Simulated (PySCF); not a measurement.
## Electron correlation in Cr²⁺ (chromium, charge +2)

[Ar] 3d4, high-spin 5D determinant. Calculation: PySCF 2.14, in x2c-QZVPPall (11s7p5d3f2g, 96 functions); scalar relativity by spin-free X2C-1e. Frozen: [Ne]; 12 electrons correlated.

| level | correlation energy (mhartree) |
| --- | --- |
| CCSD | -365.70 |
| (T) | -7.32 |
| CCSD(T) | -373.02 |

Diagnostics: T1 = 0.0045, D1 = 0.0109, largest double amplitude 0.023.

Cost of the coupled-cluster step: of the order of 70 core-seconds, for 12 correlated electrons.

This basis was not built for core-valence correlation, so the inner-shell part is incomplete.
